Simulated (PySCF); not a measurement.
Cost against size for one kind of job: GIAO PBE0/pcSseg-1 NMR shielding, non-relativistic, gas phase (PySCF 2.14.0, density-fitted response routines); work: shieldings, ring-centre shieldings, charges and field gradients. Hardware: Intel Xeon at 2.50 GHz, one thread, no GPU, on a shared host. The host was shared with other jobs, so the times are rough. Peak memory is the resident size of the whole Python process, interpreter and libraries included.

```tsv
species (SMILES)	atoms	electrons	basis functions	SCF cycles	wall time	peak memory
C=Cc1cc(F)[se]n1	12	84	180	14	?	?
N#C[C@H]1CC[SiH2]OC1	17	68	188	14	81 s	0.89 GiB
CN[Si@H]1C[C@H](C)C1	20	64	191	12	1.7 min	0.84 GiB
[SiH3][GeH2][N]1CCCC1	20	90	215	11	2.1 min	1.1 GiB
[CH3][GeH2][C@@H]1CC[Si@@H]1N	20	90	215	11	2.3 min	0.97 GiB
[SiH3][N]([GeH3])C1CCC1	20	90	215	12	?	?
C[Se][Si@@H]1C=C[C@@H]1CC#N	18	100	229	13	2.1 min	1.1 GiB
```

Estimate the withheld figures.

`C=Cc1cc(F)[se]n1`: 73 s, 0.75 GiB; `[SiH3][N]([GeH3])C1CCC1`: 2.2 min, 0.99 GiB.
